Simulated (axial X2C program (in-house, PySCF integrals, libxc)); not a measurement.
**TsCl⁻ along the bond: HF, with spin–orbit coupling**

Computed with an in-house all-electron X2C program for linear molecules (integrals from PySCF). Two-component (2c) means X2C with spin–orbit coupling and atomic mean-field two-electron Coulomb terms, the Gaunt term switched off. Basis: Ts dyall-av2z [13s15p11d6f], Cl dyall-av2z [7s7p2d] (cores contracted in-house); Gaussian nuclei, density fitting, unrestricted open shells. Masses: Ts 294 u (mass number), Cl 34.969 u.

State: Ω = 1/2 (⟨Sz⟩ = 0.23, ⟨Lz⟩ = 0.27 at HF). Dipoles are positive if Cl is the positive end and refer to the centre of mass.

Results along the bond:

| R (Å) | μ (D) | HOMO (eV) | LUMO (eV) |
| --- | --- | --- | --- |
| 2.724 | -4.429 | -1.77 | 4.32 |
| 2.849 | -5.683 | -2.08 | 4.20 |
| 2.943 | -6.553 | -2.30 | 4.11 |
| 3.037 | -7.374 | -2.50 | 4.02 |
| 3.131 | -8.154 | -2.69 | 3.93 |
| 3.241 | -9.021 | -2.90 | 3.83 |
| 3.350 | -9.848 | -3.01 | 3.73 |
| 3.491 | -10.860 | -3.15 | 3.61 |
| 3.663 | -12.032 | -3.31 | 3.47 |
| 3.914 | -13.630 | -3.53 | 3.29 |

One determinant describes the state; a PBE0 search over occupations chose it and may have missed a lower one. The LUMO of an anion is an unbound level whose energy the basis sets.

Run time: the run behind this (2 atoms in its input) took 12 s of wall time on one thread of Arm Neoverse V1. The host was shared with other jobs.
